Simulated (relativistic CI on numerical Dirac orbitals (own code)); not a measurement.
Radial Dirac CI calculation of Rh2+.

Command:

```sh
python run_levels.py task.json out
```

Input:

```
atom Rh  Z=45  charge=2  electrons=43
nucleus A=103  rms_radius_fm=4.4945
hamiltonian dirac-coulomb  breit=on  qed=on  c_scale=1
orbitals kli  potential=per-configuration
slater_scale 1
correlation none
mixing on
grid step=0.0125 r_max=67.1
scf mixing=0.4 start=bare max_iterations=150 tolerance=2e-08 node_fill=0.05
configurations
  [Kr] 4d7
  [Kr] 4d6 5s
  [Kr] 4d6 5p
  [Kr] 4d5 5s2
  [Ar] 3d10 4s2 4p5 4d8
end
```

Output:

```
SCF 1: [Kr] 4d7
 iter      energy (Ha)   residual   last orbital (Ha)
    1     -4233.411262   1.24e+01    -63.53163
    2     -4611.441375   7.72e+00    -29.35919
    3     -4699.443217   5.53e+00     -1.11217
    4     -4718.572265   4.92e+00     -1.22294
    5     -4781.599477   3.01e-01     -0.73007
    6     -4781.580033   2.80e-01     -0.97409
    7     -4781.704872   1.60e-01     -1.25449
    8     -4781.762839   3.31e-02     -1.17044
    9     -4781.763923   1.07e-03     -1.16565
   10     -4781.763857   1.55e-03     -1.16432
   11     -4781.763914   1.01e-03     -1.16492
   12     -4781.763969   1.08e-04     -1.16563
   13     -4781.763974   1.36e-06     -1.16570
   14     -4781.763974   9.10e-07     -1.16571
   15     -4781.763974   4.45e-08     -1.16571
   16     -4781.763974   3.76e-09     -1.16571
SCF 2: [Kr] 4d6 5s
 iter      energy (Ha)   residual   last orbital (Ha)
    1     -4245.270158   1.23e+01    -41.27670
    2     -4614.372292   7.72e+00    -19.71590
    3     -4699.180285   5.92e+00     -1.15150
    4     -4734.245914   4.40e+00     -1.33654
    5     -4773.879892   1.65e+00     -0.16373
    6     -4780.938186   4.94e-01     -0.81426
    7     -4781.454088   1.23e-01     -0.92318
    8     -4781.492401   6.99e-02     -0.94363
    9     -4781.507058   8.01e-02     -0.94127
   10     -4781.512116   5.31e-02     -0.92932
   11     -4781.514603   1.86e-02     -0.90212
   12     -4781.514504   9.04e-03     -0.89317
   13     -4781.514319   3.23e-03     -0.88757
   14     -4781.514183   2.76e-05     -0.88453
   15     -4781.514181   2.14e-06     -0.88451
   16     -4781.514181   3.34e-07     -0.88451
   17     -4781.514181   1.49e-08     -0.88451
SCF 3: [Kr] 4d6 5p
 iter      energy (Ha)   residual   last orbital (Ha)
    1     -4243.302692   1.24e+01    -40.80990
    2     -4613.887326   7.72e+00    -18.92923
    3     -4698.478356   5.95e+00     -0.93233
    4     -4730.894214   4.58e+00     -1.06717
    5     -4781.170297   1.88e-01     -0.44136
    6     -4781.262050   1.17e-01     -0.61207
    7     -4781.285112   8.51e-02     -0.66830
    8     -4781.297122   5.01e-03     -0.65219
    9     -4781.297059   2.03e-03     -0.65769
   10     -4781.297140   9.01e-04     -0.65880
   11     -4781.297163   5.10e-04     -0.65883
   12     -4781.297193   4.13e-05     -0.65899
   13     -4781.297191   3.65e-07     -0.65898
   14     -4781.297191   2.67e-07     -0.65898
   15     -4781.297191   2.90e-08     -0.65898
   16     -4781.297191   2.75e-09     -0.65898
SCF 4: [Kr] 4d5 5s2
 iter      energy (Ha)   residual   last orbital (Ha)
    1     -4256.757466   1.23e+01    -41.27670
    2     -4616.674841   7.67e+00    -19.76637
    3     -4707.646097   5.68e+00     -1.15912
    4     -4744.963271   3.77e+00     -1.40285
    5     -4778.867462   1.39e+00     -0.15622
    6     -4781.037936   2.12e-01     -0.89130
    7     -4781.126643   9.07e-02     -0.92317
    8     -4781.141947   9.81e-02     -0.97014
    9     -4781.155477   3.36e-02     -0.94482
      ... 7 steps not shown
SCF 5: [Ar] 3d10 4s2 4p5 4d8
 iter      energy (Ha)   residual   last orbital (Ha)
    1     -4227.046871   1.24e+01    -63.53163
    2     -4608.363918   7.73e+00    -29.32003
    3     -4696.488341   5.63e+00     -1.11485
    4     -4718.659242   4.90e+00     -1.24856
    5     -4779.734726   3.28e-01     -0.71222
    6     -4779.758641   2.47e-01     -0.99880
    7     -4779.792265   2.14e-01     -1.30566
    8     -4779.895834   8.21e-03     -1.17361
    9     -4779.895651   2.77e-03     -1.18685
   10     -4779.895664   3.00e-03     -1.18748
   11     -4779.895832   8.05e-04     -1.18937
   12     -4779.895871   1.24e-04     -1.18988
   13     -4779.895875   1.34e-06     -1.18998
   14     -4779.895875   1.14e-06     -1.18998
   15     -4779.895875   1.22e-08     -1.18998
orbital energies (Ha): 3p3/2 -18.5201  3d3/2 -12.2147  3d5/2 -12.0348  4s -4.0132  4p1/2 -2.9332  4p3/2 -2.7920  4d3/2 -1.1817  4d5/2 -1.1657
configuration averages (Ha): Dirac-Coulomb, Breit, QED
  4p6 4d7                      -4781.763974    3.073308    2.053146
  4p6 4d6 5s                   -4781.514181    3.074024    2.053732
  4p6 4d6 5p                   -4781.297191    3.073985    2.053276
  4p6 4d5 5s2                  -4781.156647    3.074798    2.054397
  4p5 4d8                      -4779.895875    3.070069    2.053099
levels: no., configuration, term, J, E (cm-1), weight
   1 4p6 4d7                4F   9/2              0.0  0.98
   2 4p6 4d7                4F   7/2           1986.3  0.99
   3 4p6 4d7                4F   5/2           3291.1  0.99
   4 4p6 4d7                4F   3/2           4127.5  0.98
   5 4p6 4d7                4P   5/2          14065.7  0.96
   6 4p6 4d7                4P   3/2          14197.9  0.82
   7 4p6 4d7                2G   9/2          15104.8  0.90
   8 4p6 4d7                4P   1/2          15446.0  0.92
   9 4p6 4d7                2G   7/2          17028.0  0.98
  10 4p6 4d7                2P   3/2          19565.5  0.55
  11 4p6 4d7                2H   11/2         20315.0  1.00
  12 4p6 4d7                2D   5/2          21479.7  0.96
  13 4p6 4d7                2P   1/2          21854.2  0.93
  14 4p6 4d7                2H   9/2          22217.2  0.91
lowest total energy -4776.729024 Ha
end: converged
```

Against the reference input this run has: start potential bare. The reference run ends at -4776.729024 Ha with Breit and QED terms. The change (start potential bare) leaves the energy and the levels as they were.

With so few configurations and no correlation, terms lie too far apart (by 10 to 50 % or more near neutrality), their order can be wrong, and levels of other configurations are missing. Terms and fine structure of an open d or f shell near neutrality can be off by tens of per cent either way.
